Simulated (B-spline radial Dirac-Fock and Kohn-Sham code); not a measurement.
# At²⁺: non-radiative channels of the 4d5/2 vacancy

System: the At²⁺ ion, [Xe] 4f14 5d10 6s2 6p3.

Input file task.json (cfg lists n, l and occupation; rrms is the nuclear radius in fm):

```json
{"items": [{
  "Z": 85,
  "q": 2,
  "cfg": [[1, 0, 2], [2, 0, 2], [2, 1, 6], [3, 0, 2], [3, 1, 6], [3, 2, 10], [4, 0, 2], [4, 1, 6], [4, 2, 10], [4, 3, 14], [5, 0, 2], [5, 1, 6], [5, 2, 10], [6, 0, 2], [6, 1, 3]],
  "A": 210,
  "rrms": 5.5391,
  "do": ["binding", "quiet", "decay"],
  "holes": ["K", "L1", "L2", "L3", "M1", "M2", "M3", "M4", "M5", "N1", "N2", "N3", "N4", "N5", "N6", "N7"]
}]}
```

Command: `python xray_run.py task.json out`

The computed values come from a radial atomic solver: independent-particle radiative and Coulomb Auger rates from relativistic LDA hole-state orbitals, with Dirac-Fock energies. Kinetic energies are configuration averages from the vacuum level; the two-hole energies are estimated from single-hole states.

```
transition  kinetic energy (eV)  width (meV)  share (%)
   N5-N6N7                36.03          392        6.2
   N5-N7N7                43.19          470        7.4
   N5-N6O1                47.59         77.4        1.2
   N5-N7O1                53.88          687       10.8
   N5-N7O2                    –          712       11.2
   N5-N6O3                131.5         99.8        1.6
   N5-N7O3                137.9          704       11.1
   N5-N6O5                214.9          610        9.6
   N5-N7O4                216.9          604        9.5
   N5-N7O5                221.3         1120       17.7
   N5-O1O5                223.1         84.6        1.3
   N5-N7P1                249.4          112        1.8
   N5-O2O5                    –         60.6        1.0
   N5-O3O5                306.1         82.2        1.3
   N5-O4O5                382.6         72.6        1.1
   N5-O5O5                386.8         80.8        1.3
```

A dash stands for an energy that rests on an unreliable hole state.

Coster-Kronig rates are the weakest part of this model and often come out 1.5 to 2.5 times too large. The listed channels hold 94 % of the non-radiative rate. Summed by principal shells, of 6.34 eV in all: NNO 74.3 %, NNN 13.9 %, NOO 7.8 %, NNP 3.5 %, NOP 0.4 %.
